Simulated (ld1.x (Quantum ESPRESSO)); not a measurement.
PBEsol ultrasoft dataset for Po (Z = 84), scalar-relativistic all-electron reference.

```
Element                 : Po
Generator               : ld1.x (Quantum ESPRESSO) 7.5
Type                    : ultrasoft
Functional              : PBEsol
Relativity              : scalar-relativistic
Frozen core             : [Xe] 4f14 5d10
Valence charge          : 6
Reference configuration : 6s2 6p3.5 (charge +0.5)
Partial waves           : 6s (bound): rcut 0.95, rcutus 1.00 bohr; 6s channel at -1 Ry: rcut 0.95, rcutus 1.00 bohr; 6p (bound): rcut 1.45, rcutus 1.90 bohr; 6p channel at 0.3 Ry: rcut 1.45, rcutus 1.90 bohr; 6d channel at 0.05 Ry: rcut 1.60, rcutus 1.85 bohr; 6d channel at 0.8 Ry: rcut 1.60, rcutus 1.85 bohr
Local potential         : all-electron potential smoothed inside 0.85 bohr (lloc = -1)
Core correction         : a·sin(br)/r model core, default radius (core density twice the valence density)
Augmentation charge     : PSQ, inside the norm-conserving radii
```

All-electron outer shells of the reference configuration (PBEsol, scalar-relativistic, ld1.x):

```csv
shell,level (eV),outermost node (bohr),outermost maximum (bohr)
5d,-37.31,0.50,0.99
6s,-20.88,0.96,1.79
6p,-9.21,1.11,2.27
```

(1) Does this generation succeed?

## Answers

(1) No. ld1.x (Quantum ESPRESSO) 7.5 stopped with "chargeps: negative rho": the pseudo-density turned negative during the self-consistent test, most likely because a state had been found with a wrong node count and its wave set to zero before. Before that it printed "Warning: n=1, l=0 expected 0 nodes, found 1".

Run time: the calculation behind this lasted 0.17 s of wall time on one thread (processor not recorded).
